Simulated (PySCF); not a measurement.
CuI, singlet, at a GFN2-xTB geometry (such geometries of metal compounds can be far from the true shape) (core potentials on I); PySCF with PBE0/def2-SVP, IEF-PCM(acetonitrile).

PySCF was given this input:
```python
from pyscf import gto, scf, dft, solvent

mol = gto.Mole()
mol.atom = '''
    Cu   -0.00000000   -0.00000000   -1.55408005
    I     0.00000000    0.00000000    0.85034569
'''
mol.basis = 'def2-svp'
mol.ecp = {'I': 'def2-svp'}
mol.verbose = 4
mol.build()

mf = dft.RKS(mol)
mf.xc = 'pbe0'
mf = mf.PCM()
mf.with_solvent.method = 'IEF-PCM'
mf.with_solvent.eps = 35.688
mf.kernel()
mf.analyze()
```

**Question.** Write the output that PySCF gives for this input, abridged.

**Answer.** 
```
PySCF version 2.14.0

[INPUT] verbose = 4
[INPUT] num. atoms = 2
[INPUT] num. electrons = 54
[INPUT] charge = 0
[INPUT] spin (= nelec alpha-beta = 2S) = 0
[INPUT] symmetry False subgroup None
[INPUT] Mole.unit = angstrom
[INPUT] Symbol           X                Y                Z      unit          X                Y                Z       unit  Magmom
[INPUT]  1 Cu     0.000000000000   0.000000000000  -1.554080050000 AA    0.000000000000   0.000000000000  -2.936785670150 Bohr   0.0
[INPUT]  2 I      0.000000000000   0.000000000000   0.850345690000 AA    0.000000000000   0.000000000000   1.606920465304 Bohr   0.0

nuclear repulsion = 159.561375314922
number of shells = 21
number of NR pGTOs = 134
number of NR cGTOs = 57
basis = def2-svp
ecp = {'I': 'def2-svp'}

******** <class 'pyscf.solvent._attach_solvent.PCMRKS'> ********
method = PCMRKS
initial guess = minao
damping factor = 0
level_shift factor = 0
DIIS = <class 'pyscf.scf.diis.CDIIS'>
diis_start_cycle = 1
diis_space = 8
diis_damp = 0
SCF conv_tol = 1e-09
SCF conv_tol_grad = None
SCF max_cycles = 50
direct_scf = True
direct_scf_tol = 1e-13
XC library pyscf.dft.libxc version 7.1.2
    S. Lehtola, C. Steigemann, M. J. T. Oliveira, and M. A. L. Marques,  SoftwareX 7, 1–5 (2018)
XC functionals = pbe0
    C. Adamo and V. Barone,  J. Chem. Phys. 110, 6158 (1999)
    M. Ernzerhof and G. E. Scuseria,  J. Chem. Phys. 110, 5029 (1999)
radial grids:
    Treutler-Ahlrichs [JCP 102, 346 (1995); DOI:10.1063/1.469408] (M4) radial grids

becke partition: Becke, JCP 88, 2547 (1988); DOI:10.1063/1.454033
pruning grids: <function nwchem_prune>
grids dens level: 3
symmetrized grids: False
atomic radii adjust function: <function treutler_atomic_radii_adjust>
small_rho_cutoff = 0
******** <class 'pyscf.solvent.pcm.PCM'> (In testing) ********

WARN: PCM is an experimental feature. It is still in testing.
Features and APIs may be changed in the future.

lebedev_order = 29 (302 grids per sphere)
eps = 35.688
frozen = False
Set gradient conv threshold to 3.16228e-05
Initial guess from minao.
tot grids = 42600
PCM E_diel = -0.331711653741882
Solvent Energy = -0.331711653741882
init E= -1906.62309874588
  HOMO = -0.191939877636018  LUMO = -0.161506151838146  gap/eV = 0.82814
PCM E_diel = -0.321909574852315
Solvent Energy = -0.321909574852315
cycle= 1 E= -1934.94377205781  delta_E= -28.3  |g|= 4.15  |ddm|= 8.46
  HOMO = 0.0229461710415579  LUMO = 0.0404674944736834  gap/eV = 0.47678
PCM E_diel = -1.51669487845534
Solvent Energy = -1.51669487845534
cycle= 2 E= -1932.32365132671  delta_E= 2.62  |g|= 4.12  |ddm|= 9.16

WARN: HOMO -0.035378490829197 == LUMO -0.0353716032683491

PCM E_diel = -0.166933387751176
Solvent Energy = -0.166933387751176
cycle= 3 E= -1935.59503083194  delta_E= -3.27  |g|= 3.28  |ddm|= 6.83
  HOMO = -0.37034683009497  LUMO = -0.148452528774833  gap/eV = 6.03805
PCM E_diel = -0.0509770779909209
Solvent Energy = -0.0509770779909209
cycle= 4 E= -1937.56940812404  delta_E= -1.97  |g|=  1.1  |ddm|= 3.12
  HOMO = -0.214039044560904  LUMO = -0.0688827760639796  gap/eV = 3.94990
PCM E_diel = -0.0251559705737069
Solvent Energy = -0.0251559705737069
cycle= 5 E= -1937.79346248076  delta_E= -0.224  |g|= 0.353  |ddm|= 1.76
  HOMO = -0.234674577653377  LUMO = -0.04274682307517  gap/eV = 5.22262
PCM E_diel = -0.0359379403991738
Solvent Energy = -0.0359379403991738
cycle= 6 E= -1937.81648850055  delta_E= -0.023  |g|= 0.132  |ddm|= 0.349
  HOMO = -0.233019303140487  LUMO = -0.0390099674068409  gap/eV = 5.27926
PCM E_diel = -0.0383402478750312
Solvent Energy = -0.0383402478750312
cycle= 7 E= -1937.81940222582  delta_E= -0.00291  |g|= 0.0373  |ddm|= 0.105
  HOMO = -0.228593847239599  LUMO = -0.036689720314854  gap/eV = 5.22198
PCM E_diel = -0.0401032454971924
Solvent Energy = -0.0401032454971924
cycle= 8 E= -1937.81970753852  delta_E= -0.000305  |g|= 0.00828  |ddm|= 0.0556
  HOMO = -0.22876386631452  LUMO = -0.0367103766337635  gap/eV = 5.22604
PCM E_diel = -0.0397669697510482
Solvent Energy = -0.0397669697510482
cycle= 9 E= -1937.81972466729  delta_E= -1.71e-05  |g|= 0.00338  |ddm|= 0.0112
  HOMO = -0.229200254859602  LUMO = -0.0368774188285812  gap/eV = 5.23337
PCM E_diel = -0.0396759400813921
Solvent Energy = -0.0396759400813921
cycle= 10 E= -1937.81972716288  delta_E= -2.5e-06  |g|= 0.000718  |ddm|= 0.00532
  HOMO = -0.229332167150952  LUMO = -0.0369201780697921  gap/eV = 5.23580
PCM E_diel = -0.0396545686494933
Solvent Energy = -0.0396545686494933
cycle= 11 E= -1937.81972730992  delta_E= -1.47e-07  |g|= 0.000121  |ddm|= 0.00163
  HOMO = -0.229351509973684  LUMO = -0.0369253995089593  gap/eV = 5.23618
PCM E_diel = -0.0396510186451496
Solvent Energy = -0.0396510186451496
cycle= 12 E= -1937.81972731466  delta_E= -4.74e-09  |g|= 4.67e-06  |ddm|= 0.000379
  HOMO = -0.229350700830135  LUMO = -0.036924911614058  gap/eV = 5.23617
PCM E_diel = -0.0396509898762786
Solvent Energy = -0.0396509898762786
cycle= 13 E= -1937.81972731467  delta_E= -1.09e-11  |g|= 4.79e-07  |ddm|= 1.04e-05
  HOMO = -0.229350578375039  LUMO = -0.036924868507775  gap/eV = 5.23617
PCM E_diel = -0.0396510051707865
Solvent Energy = -0.0396510051707865
Extra cycle  E= -1937.81972731468  delta_E= -5e-12  |g|= 8.72e-07  |ddm|= 9.57e-07
converged SCF energy = -1937.81972731468
**** SCF Summaries ****
Total Energy =                       -1937.819727314677493
Nuclear Repulsion Energy =             159.561375314922373
One-electron Energy =                -3124.610833776273012
Two-electron Energy =                 1027.269382151844184
Two-electron Coulomb Energy =         1116.580766661292728
DFT Exchange-Correlation Energy =      -89.311384509448644
HOMO-LUMO gap [eV] =                     5.236170271370638
**** MO energy ****
MO #1   energy= -323.292197726384  occ= 2
MO #2   energy= -38.8917746929884  occ= 2
MO #3   energy= -34.072298455424   occ= 2
MO #4   energy= -34.0720901331476  occ= 2
MO #5   energy= -34.0720901331475  occ= 2
MO #6   energy= -6.853043219928    occ= 2
MO #7   energy= -4.86423900585521  occ= 2
MO #8   energy= -4.85883277336841  occ= 2
MO #9   energy= -4.85883277336834  occ= 2
MO #10  energy= -4.29909772507798  occ= 2
MO #11  energy= -2.78378139873748  occ= 2
MO #12  energy= -2.77803946758785  occ= 2
MO #13  energy= -2.77803946758776  occ= 2
MO #14  energy= -1.89167684405426  occ= 2
MO #15  energy= -1.88958819409256  occ= 2
MO #16  energy= -1.88958819409243  occ= 2
MO #17  energy= -1.88492154018258  occ= 2
MO #18  energy= -1.88491969742835  occ= 2
MO #19  energy= -0.662490262355853 occ= 2
MO #20  energy= -0.308100666706527 occ= 2
MO #21  energy= -0.276104446761247 occ= 2
MO #22  energy= -0.276104446761203 occ= 2
MO #23  energy= -0.24565733651326  occ= 2
MO #24  energy= -0.245654684481493 occ= 2
MO #25  energy= -0.230840092185766 occ= 2
MO #26  energy= -0.229350578375091 occ= 2
MO #27  energy= -0.229350578375039 occ= 2
MO #28  energy= -0.036924868507775 occ= 0
MO #29  energy= 0.0881934085125775 occ= 0
MO #30  energy= 0.133926877273208  occ= 0
MO #31  energy= 0.133926877273252  occ= 0
MO #32  energy= 0.218580264080892  occ= 0
MO #33  energy= 0.347210127968189  occ= 0
MO #34  energy= 0.428908779618428  occ= 0
MO #35  energy= 0.428908779618474  occ= 0
Dipole moment(X, Y, Z, Debye): -0.00000, -0.00000, -7.90319
```
